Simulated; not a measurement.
Reaction (ligand exchange at the Si–C bond): `CC[SiH2]CO` + `O=CO` → `O=CO[SiH2]CO` + `CC`

Gas-phase electronic energies from the program, PBE0-D4/def2-TZVP geometries. CCSD(T)/CBS is the MP2 limit (def2-TZVPP, def2-QZVPP) plus CCSD(T) − MP2 in def2-TZVPP, frozen cores. This one scheme is used for every species. Each species was taken in one conformer, which may not be the lowest.

| species | CCSD(T)/CBS(def2) energy (Eh) |
| --- | --- |
| `CC[SiH2]CO` | -484.42283 |
| `O=CO` | -189.60296 |
| `O=CO[SiH2]CO` | -594.34351 |
| `CC` | -79.71954 |

Task: Work out ΔE.

Result: ΔE = (-594.34351) + (-79.71954) − (-484.42283) − (-189.60296) = -0.03726 Eh = -97.8 kJ/mol.

Largest T1 diagnostic among the species: 0.016.

From PBE to PBE0 (25 % exact exchange), in def2-TZVPP and without D4, ΔE moves by −5.3 kJ/mol. The D4 term adds +3.3 kJ/mol with B3LYP and +2.0 kJ/mol with PBE0; it sums over pairs of atoms, weighted by their polarisabilities, and B3LYP, whose exchange is more repulsive, gets the larger term.

B3LYP here is the variant with VWN-RPA as its local correlation; programs differ in this.

Wall-clock times of runs on species here (5 to 15 atoms): PBE0-D4/def2-TZVPP single point (4 runs), 0.65 to 3.6 s each on 2 to 4 threads; CCSD(T)/def2-QZVPP single point (2 runs), 4.8 to 8 min each on 2 threads. They ran on various AMD EPYC and Arm Neoverse processors (where recorded). Some hosts were shared, so the times are rough. The program was a development build.
